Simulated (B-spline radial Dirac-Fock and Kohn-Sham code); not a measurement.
# Compton profile of Am⁸¹⁺

System: Am⁸¹⁺ in the configuration [Ne] 3s2 3p2.

Method: the impulse approximation on configuration-average Dirac-Fock orbitals. Computed with a radial finite-basis atomic code. pz is in atomic units of momentum; subshell profiles are per electron, for a selection of subshells; open shells are spread over both j values by their weights.

```
 pz   J total  J 1s1/2   J 2p1/2   J 3p1/2   J 3p3/2
  0    0.3086  0.00705    0.0120    0.0294    0.0324
0.8    0.3077  0.00705    0.0120    0.0294    0.0324
  1    0.3072  0.00705    0.0120    0.0294    0.0324
1.2    0.3066  0.00705    0.0120    0.0294    0.0324
1.4    0.3059  0.00705    0.0120    0.0294    0.0324
1.6    0.3051  0.00705    0.0120    0.0294    0.0324
1.8    0.3041  0.00704    0.0120    0.0294    0.0324
  2    0.3031  0.00704    0.0120    0.0294    0.0323
2.5    0.3000  0.00704    0.0120    0.0294    0.0323
  3    0.2964  0.00703    0.0120    0.0294    0.0322
  4    0.2874  0.00702    0.0120    0.0292    0.0320
  5    0.2766  0.00701    0.0120    0.0289    0.0315
  7    0.2511  0.00696    0.0119    0.0276    0.0295
 10    0.2102  0.00688    0.0118    0.0236    0.0239
 15    0.1542  0.00667    0.0114    0.0139    0.0120
 20    0.1188  0.00640    0.0106   0.00607   0.00446
 30   0.07418  0.00570   0.00796   0.00142   0.00179
 40   0.04458  0.00490   0.00523   0.00128   0.00155
 60   0.01773  0.00336   0.00191  0.000671  0.000502
100  0.004819  0.00141  0.000284  0.000102  3.97e-05
```

J(0) = 0.3086. The 3s1/2 subshell gives the largest part, 32 %.

Mean momentum ⟨p⟩ by subshell (a.u.): 1s1/2 119, 2s1/2 42.7, 2p1/2 55.0, 2p3/2 43.6, 3s1/2 23.0, 3p1/2 27.1, 3p3/2 23.8.
